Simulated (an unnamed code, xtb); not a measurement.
One start relaxed at several levels (xtb for GFN2-xTB, else the unnamed code in def2-TZVP; the unnamed code runs restricted): FH5O2Si2 (intended: SMILES O[Si](O)(F)[SiH3]), every atom displaced at random, sigma 0.30 A.

```xyz
10

O      1.7418    -0.3972     1.9394
Si     0.1399    -0.6927     0.0042
O     -1.3001    -1.3552     0.7060
F      1.2203    -2.2686    -0.9184
Si    -0.2732     0.9733    -1.1714
H      0.6251     0.3973     2.1379
H     -1.1100    -0.1550     1.9215
H     -0.8718     0.5202    -1.9974
H      0.5724     1.0495    -2.0619
H     -0.7445     1.9283    -0.5598
```
Charge 0, spin multiplicity 1.

Bonds are judged by distance (1.2 times the sum of covalent radii, 1.32 for bridging hydrogen, 1.5 where pieces are held stiffly; atoms across a flat four-ring of two O, N, S or halogen bridges, and doubly bridged s-block atoms, are not joined).

```tsv
level	first stationary point	lowering from it (kcal/mol)	final structure	point group	F–Si bonds (Å)	O–Si bonds (Å)	Si–Si bonds (Å)	lowest mode (cm⁻¹)	rough cost (core-s, shared machine)
GFN2-xTB	very flat minimum (lowest mode 11 cm⁻¹; its symmetry is not resolved)	0.0	same bonds	C1	1.611	1.622 to 1.627	2.279	11	-
PBE	minimum	0.0	same bonds	C1	1.613	1.651 to 1.656	2.344	84	200
PBE0	minimum	0.0	same bonds	C1	1.593	1.632 to 1.636	2.335	86	400
```

GFN2-xTB: Another start of this set ends 1.60 kcal/mol lower at this level (same bonds; that end against this one: another conformation, F–Si–O–H torsions 50/65° against 45/180°; C1).
PBE: Another start of this set ends 0.64 kcal/mol lower at this level (same bonds; that end against this one: another conformation, H–O–Si–O torsions 38/157° against 56/57°; C1).
PBE0: Another start of this set ends 0.67 kcal/mol lower at this level (same bonds; that end against this one: another conformation, H–O–Si–O torsions 37/157° against 56/59°; C1).
